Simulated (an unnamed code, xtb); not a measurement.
Highest harmonic wavenumber: GFN2-xTB against PBE0 for 16 species with Si–H bonds (cm⁻¹; each level at its own relaxed geometries; xtb for GFN2-xTB; the unnamed code for the rest; where no basis is named, def2-TZVP; DFT functionals carry a dispersion term only where D3 is named).

```tsv
species	quantity	GFN2-xTB	PBE	PBE0	GFN2-xTB − PBE0
GeH2Si2, [SiH]1=[Ge]=[SiH]1 (C2v), singlet	highest mode	2048	2097	2184	-137
isotetrasilane (SMILES [SiH3][SiH]([SiH3])[SiH3]), singlet	highest mode	2241	2168	2228	+13
FH3O2Si2, F[SiH]1O[SiH2]O1 (Cs), singlet	highest mode	2555	2257	2328	+227
Cl2H2O2Si2 (SMILES Cl[Si@H]1O[Si@H](Cl)O1), singlet	highest mode	2482	2246	2319	+164
H4SSi2, [SiH2]1[SiH2]S1 (C2v), singlet	highest mode	2323	2186	2254	+69
Cl2H2OSi2, Cl[Si@@H]1O[Si@@H]1Cl (Cs), singlet	highest mode	2354	2184	2262	+92
H4Si4, [SiH3][Si]1=[Si]=[SiH]1 (Cs), singlet	highest mode	2104	2171	2236	-133
H4OSi3, bonds 4 H–Si, 2 O–Si, 2 Si–Si (C1), singlet	highest mode	2191	2164	2225	-34
H6O2Si3 (SMILES O1[SiH2]O[SiH2][SiH2]1), singlet	highest mode	2381	2186	2254	+127
Cl2H6Si3 (SMILES [SiH3][Si]([SiH3])(Cl)Cl), singlet	highest mode	2253	2180	2242	+11
S(SiH3)2, singlet	highest mode	2376	2187	2250	+126
neopentasilane (SMILES [SiH3][Si]([SiH3])([SiH3])[SiH3]), singlet	highest mode	2243	2164	2225	+18
H6S2Si2 (SMILES [SiH3]SS[SiH3]), singlet	highest mode	2366	2183	2248	+118
SiHCl3, singlet	highest mode	2325	2237	2309	+16
trisilane (SMILES [SiH3][SiH2][SiH3]), singlet	highest mode	2240	2171	2230	+11
H6O3Si3 (SMILES O1[SiH2]O[SiH2]O[SiH2]1), singlet	highest mode	2351	2194	2264	+88
```

Over these rows GFN2-xTB lies above PBE0 in 13 and below it in 3. Mean signed difference +48.4 cm⁻¹ (median +43.3), mean absolute 86.4 cm⁻¹. Range: -137 (GeH2Si2, [SiH]1=[Ge]=[SiH]1 (C2v), singlet) to +227 (FH3O2Si2, F[SiH]1O[SiH2]O1 (Cs), singlet); nearest: Cl2H6Si3 (SMILES [SiH3][Si]([SiH3])(Cl)Cl), singlet; trisilane (SMILES [SiH3][SiH2][SiH3]), singlet.

Modes are matched by rank, not by symmetry. PBE0 is itself an approximate functional, so these are differences between two approximations. How the rows were picked: each rests on the lowest structure that PBE0 found for a species, here main-group singlets alone with hydrogen on one element at most, and only if it has the bonds drawn (isomer and cluster sets apart). 34 such values of this class stand on points that pass the checks (modes over 15 cm⁻¹, clear bonding, no singlet with degenerate open orbitals and, where defined, T1 under 0.022 for singlets or 0.03 for open shells and <S²> within 0.1 of the pure value); species with a large T1 in CCSD(T) are not taken. For 17 of them GFN2-xTB reaches like points (same bonds, angles within 12°, torsions within 30°, angle sums at three-coordinate atoms within 8°) that pass too; the other 17 are left out, so the spread may be understated. These 16, one a species, are a random draw from those not tabulated elsewhere. Differences are taken before rounding.
